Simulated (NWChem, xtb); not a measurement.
## How methods differ on C2H7AlO (SMILES CC[O][AlH2])

C2H7AlO has 11 atoms, charge 0, and is taken as a singlet. SMILES: `CC[O][AlH2]`. The coordinates come from a PBE0-D4/def2-TZVP relaxation. This is one conformer, not always the lowest.

```xyz
11

C    -1.2916    0.9704    0.1835
C    -0.1166    0.2134    0.7605
O     0.1786   -0.9196   -0.0118
Al    1.5076   -1.3836   -0.9411
H    -2.1648    0.3189    0.1093
H    -1.5475    1.8235    0.8172
H    -1.0591    1.3450   -0.8167
H    -0.3542   -0.1151    1.7796
H     0.7557    0.8790    0.8337
H     2.7568   -0.4107   -1.0234
H     1.4004   -2.7779   -1.6702
```

Each level gives the dipole moment (D). The values are calculated.

| level | kind | program | value (D) | CPU time |
| --- | --- | --- | --- | --- |
| GFN2-xTB | semi-empirical | xtb | 1.51 | — |
| GFN0-xTB | semi-empirical | xtb | 1.30 | — |
| GFN1-xTB | semi-empirical | xtb | 1.43 | — |
| HF/3-21G | Hartree–Fock | NWChem | 1.24 | 2.8 s |
| HF/def2-SVP | Hartree–Fock | NWChem | 1.06 | 14 s |
| HF/pcseg-1 | Hartree–Fock | NWChem | 1.12 | 18 s |
| PBE/6-31G** (spherical functions) | GGA | NWChem | 1.04 | 30 s |
| B3LYP/6-31G* (Cartesian functions) | global hybrid | NWChem | 1.01 | 34 s |

The values span 1.01 to 1.51 D. Magnitudes only. Sets without polarisation functions give poor dipoles. Without the sets that lack polarisation functions the rows with a basis span only 1.01 to 1.12 D. CPU times are rough (shared hosts, several kinds of processor): they show what a rung costs within a factor of a few.

Hardware for the timed runs behind this: one thread of AMD EPYC 9R45 (Zen 5) or Intel Xeon Platinum 8488C (Sapphire Rapids). The machines were shared with other jobs.
